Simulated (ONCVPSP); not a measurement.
## Before and after: ONCV potential for americium

ONCVPSP 4.0.1 input, shortened (lines: element, Z, core and valence counts, functional; n l f; lmax; l rc ep ncon nbas qcut; lloc lpopt rc5 dvloc0; l nproj debl; icmod fcfact rcfact), LDA (Perdew-Zunger), fully relativistic:

```
  Am 95.00   14    4        3      upf
    1    0    2.00
    2    0    2.00
    2    1    6.00
    3    0    2.00
    3    1    6.00
    3    2   10.00
    4    0    2.00
    4    1    6.00
    4    2   10.00
    4    3   14.00
    5    0    2.00
    5    1    6.00
    5    2   10.00
    5    3    6.00
    6    0    2.00
    6    1    6.00
    6    2    1.00
    7    0    0.50
    2
    0    2.20    0.00    4    7    4.50
    1    2.90    0.00    4    7    4.70
    2    3.95    0.00    4    8    4.40
    4    5    1.95    3.00
    0    2    0.60
    1    2    1.40
    2    2    3.30
    3    1.75    1.50
```

Open shells are filled in proportion to 2j + 1.

In the p channel the program set the typed energies aside and used -1.204, 0.050 Ha (j = l + 1/2; the other j can differ).

Change: all radii but the core radius scaled by about 0.85 (s 1.86, p 2.46, d 3.36 bohr); local potential polynomial inside 1.66 bohr (lpopt 5, dvloc0 3 Ha).

Cutoffs: the cutoffs (Ha) at which the residual kinetic energy of the hardest occupied pseudo-wave falls to 1 and 0.1 mHa per electron; they do not see the model core or the augmentation charge, which bear on the density cutoff. Errors are all-electron minus pseudo energies relative to the spin-unpolarised reference configuration.

Task: Predict the effect on cutoff, ghosts and configuration errors.

Result: The potential gets harder (9.1 Ha and 19 Ha → 28 Ha and 37 Ha); of the 4 tests that both files solve, the error grows in 2 and shrinks in 0 by more than 15 % and 0.3 meV (median size 6.8 → 8.1 meV); neither file shows a bound ghost. A smaller radius makes the pseudo-wave follow the all-electron one further in, where it bends more sharply, so more plane waves are needed.

```csv
quantity,base,changed
"cutoff, loose",9.1 Ha,28 Ha
"cutoff, tight",19 Ha,37 Ha
loose cutoff by channel,"s 9.1 Ha, p 7.2 Ha, d 5.4 Ha","s 28 Ha, p 6.9 Ha, d 5.8 Ha"
bound ghosts,none,none
GHOST(+) flags under 300 eV,none,s at 128.6 eV
"error for 6s2 6p6 6d1 7s2, meV [ΔE -13.02 eV]",+9.9,+12
"error for 6s2 6p6 6d1 7s1, meV [ΔE -5.74 eV]",+1.6,+1.9
"error for 6s2 6p6 6d1 7s0, meV [ΔE 7.21 eV]",+3.7,+4.3
"error for 6s2 6p6 6d2 7s1, meV [ΔE -10.61 eV]",-18,-20
"rms error of d²Exc/dni dnj with the model core, mHa",6.51,6.42
```

Time and hardware: of two timed runs behind this, the shorter took 7.7 s of wall time and the longer 8.3 s, on one thread (processor not recorded).
